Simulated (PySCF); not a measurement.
How methods differ on the excitation energy of Po+

Po+ [Xe] 4f14 5d10 6s2 6p3 (4S) → Po+ [Xe] 4f14 5d10 6s1 6p3 7s1 (6S), as a difference of total energies. Computed with PySCF 2.14 in aug-cc-pwCVTZ-DK3 (11s10p8d5f1g, 125 functions), with scalar relativity by spin-free X2C-1e. Correlated levels: valence: [Xe] 4f14 5d10 frozen. The calculations carry no spin-orbit coupling.

```
           method  excitation energy (cm⁻¹)
              UHF                    136220
    MP2 (valence)                    142980
SCS-MP2 (valence)                    146100
   CCSD (valence)                    143680
CCSD(T) (valence)                    143920
```

Spin-orbit coupling is strong in these open shells (close to jj coupling). The scalar numbers leave it out and a first-order estimate fails, so it can dominate the gap to the real levels.

The promoted electron is Rydberg-like, and one or two diffuse shells describe it only roughly, which tends to raise the upper state.
